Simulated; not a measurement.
A set of 12 reactions (redistribution), with CCSD(T)/CBS values in kJ/mol:

```
                                                                                       reaction      ΔE
                  `C[SiH2][NH][AlH2]` + `OB(O)[O][GeH3]` → `[AlH2][NH][SiH2][GeH3]` + `COB(O)O`   114.5
                                `C=C[SiH2][SiH3]` + `BNC(=N)F` → `BN[SiH2]C=C` + `N=C(F)[SiH3]`   -58.4
                   `O[SiH]1CS1` + `[CH3][In]([F])[C]#N` → `N#C[SiH]1CS1` + `[CH3][In]([OH])[F]`    75.7
                                                    `C[Te]B(O)O` + `BCO` → `B[Te]C` + `OCB(O)O`   -58.4
            `[CH3][AlH][N]=C=O` + `[SiH3][SiH2]OBCl` → `[CH3][AlH][O][SiH2][SiH3]` + `O=C=NBCl`    20.7
  `[SiH3][NH][AlH][SiH2]Cl` + `F[SiH2]NC[SiH3]` → `[SiH3]CN[SiH2]Cl` + `F[SiH2][AlH][NH][SiH3]`    13.7
`[NH2][Zr]([NH2])([NH2])[I]` + `FB[SiH2][SiH3]` → `[NH2][Zr]([NH2])([F])[I]` + `NB[SiH2][SiH3]`  -120.8
      `[CH3][GeH]([Cl])[SeH]` + `CO[Si](C)(N)F` → `CO[Si](C)(F)[SeH]` + `[CH3][GeH]([NH2])[Cl]`    51.3
                          `CB(N)[SiH2]C#N` + `[SiH3][SiH3]` → `N#C[SiH3]` + `CB(N)[SiH2][SiH3]`     4.1
                                                    `BCOC` + `BC[SiH2]F` → `BBCOC` + `C[SiH2]F`    24.2
                      `[SiH3]O[Si](Cl)(Cl)Cl` + `COB(O)O` → `OB(O)O[Si](Cl)(Cl)Cl` + `CO[SiH3]`    21.8
                               `N[SiH2][SiH2]CO` + `[SH][GeH3]` → `OC[SiH2]S` + `N[SiH2][GeH3]`   -43.2
```

Gas-phase electronic energies from the program, PBE0-D4/def2-TZVP geometries. CBS: MP2 limit from def2 TZ/QZ plus the TZ coupled-cluster correction, frozen cores. This one scheme is used for every species. DFT in def2-TZVPP. B3LYP here is the variant with VWN-RPA as its local correlation; programs differ in this. def2 core potentials past Kr. For Ge, I, In, Se, Te, Zr outer-core shells are correlated without core-valence functions, which leaves a few kJ/mol of doubt a bond. Scalar relativity is left out up to krypton. One conformer a species, not always the lowest. Close contacts that the SMILES don't draw, and that count in the energies: O···B 1.68 Å in `BCO`.

(1) Give the mean, mean absolute and largest difference (level minus CCSD(T)/CBS, kJ/mol) for: PBE-D4, r2SCAN-D4, ωB97M-V, B2PLYP, PBE, PBE0, B3LYP, HF/def2-TZVPP, MP2/def2-TZVPP, CCSD/def2-TZVPP, HF/def2-QZVPP, HF/CBS(def2), MP2/CBS(def2), CCSD/CBS(def2). (Best estimate.)

The largest T1 diagnostic in the set is 0.016, for `O=C=NBCl` (customary mark 0.02).

CCSD(T)/CBS is a level of theory with its own doubt, and the functionals carry their triple-zeta basis error, so these figures describe this set and don't rank the functionals.

## Answers

(1) The program gave:
```tsv
level	mean	mean absolute	largest
PBE-D4	-1.7	9.1	26.6
r2SCAN-D4	0.0	5.1	18.1
ωB97M-V	1.2	3.0	8.3
B2PLYP	0.2	2.4	-4.5
PBE	-1.7	9.1	26.5
PBE0	0.6	6.2	25.7
B3LYP	-0.7	4.9	9.5
HF/def2-TZVPP	4.1	8.5	26.7
MP2/def2-TZVPP	2.0	3.2	12.4
CCSD/def2-TZVPP	2.0	2.7	10.8
HF/def2-QZVPP	4.0	8.5	26.5
HF/CBS(def2)	4.0	8.5	26.4
MP2/CBS(def2)	0.4	3.5	10.0
CCSD/CBS(def2)	0.4	1.3	4.0
```

Wall times of runs on species here (6 to 15 atoms): PBE-D4/def2-TZVPP single point (47 runs), 0.7 to 9 s each on 2 to 4 threads, plus one NVIDIA H100 GPU for 4 of the runs; r2SCAN-D4/def2-TZVPP single point (47 runs), 1.4 to 16 s each on 2 to 4 threads, plus one NVIDIA H100 GPU for 4 of the runs; wB97M-V/def2-TZVPP single point (47 runs), 2.8 to 49 s each on 2 to 4 threads, plus one NVIDIA H100 GPU for 4 of the runs; MP2/def2-QZVPP single point (45 runs), 3.2 to 52 s each on 2 to 4 threads, plus one NVIDIA H100 GPU for 6 of the runs; CCSD(T)/def2-QZVPP single point (2 runs), 29 to 58 s each on 2 to 4 threads, plus one NVIDIA H100 GPU for one of the runs; PBE0-D4/def2-TZVP vibrational analysis (30 runs), 17 s to 5 min each on 2 to 4 threads, plus one NVIDIA H100 GPU for one of the runs. They ran on various AMD EPYC, Arm Neoverse and Intel Xeon processors (where recorded). Some hosts and some GPUs were shared, so the times are rough. The program was a development build.
